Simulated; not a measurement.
PBE against PBE0 for VH. Each level is taken at its own relaxed geometries (where no basis is named, def2-TZVP; correlated levels with the program's default frozen cores; DFT functionals carry a dispersion term only where D3 is named).

The structure compared is the lowest at PBE0 among those that both levels reach and that pass the checks made (modes over 15 cm⁻¹, clear bonding, no singlet with degenerate open orbitals and, where defined, T1 under 0.022 for singlets or 0.03 for open shells and <S²> within 0.1 of the pure value). Its geometry at PBE:

```xyz
2

V     -0.0433     0.0115    -0.8382
H      0.0433    -0.0115     0.8382
```
Charge 0, spin multiplicity 5.

```json
[
 {"quantity": "mean V–H bond of the quintet (Å)", "PBE": "1.679", "r2SCANh": "1.683", "B3LYP (VWN5)": "1.688", "PBE0": "[?]", "MP2": "1.652"},
 {"quantity": "highest mode of the quintet (cm⁻¹)", "PBE": "1628", "r2SCANh": "1652", "B3LYP (VWN5)": "1640", "PBE0": "[?]", "MP2": "1681"}
]
```

Question: Estimate the withheld PBE0 values from the levels shown.

Answer: 
- mean V–H bond of the quintet (Å), PBE0: 1.683
- highest mode of the quintet (cm⁻¹), PBE0: 1649

PBE − PBE0: mean V–H bond of the quintet (Å) -0.004; highest mode of the quintet (cm⁻¹) -22.

Open shells are unrestricted. MP2 started from a stationary point reached with r2SCANh/def2-TZVP. Multiplicity 1 is left out (<S²> = 1.980 at PBE0). Multiplicity 3 is left out (<S²> = 3.006 at PBE0). Multiplicity 7 is left out (a loose contact at PBE0). The multiplicity alone is fixed; the levels may sit in different spatial states. CCSD(T) was run as well, but none of its ends passes the checks.

PBE0 is itself an approximate functional, so these are differences between two approximations. Differences are taken before rounding.
Like structures have the same bonds, angles within 12° and torsions within 30°; open shells and d-metal species must also agree within 0.045 Å and 12 % in the top mode, and such a diatomic may not be both longer by over 0.015 Å and stiffer by over 3 % at one level, to screen out the grossest mismatches of electronic state.
MP2: Frozen core orbitals: 5, fewer than the noble-gas cores hold.
Bonds are judged by distance (1.2 times the sum of covalent radii, 1.32 for bridging hydrogen, 1.5 where pieces are held stiffly; atoms across a flat four-ring of two O, N, S or halogen bridges, and doubly bridged s-block atoms, are not joined).
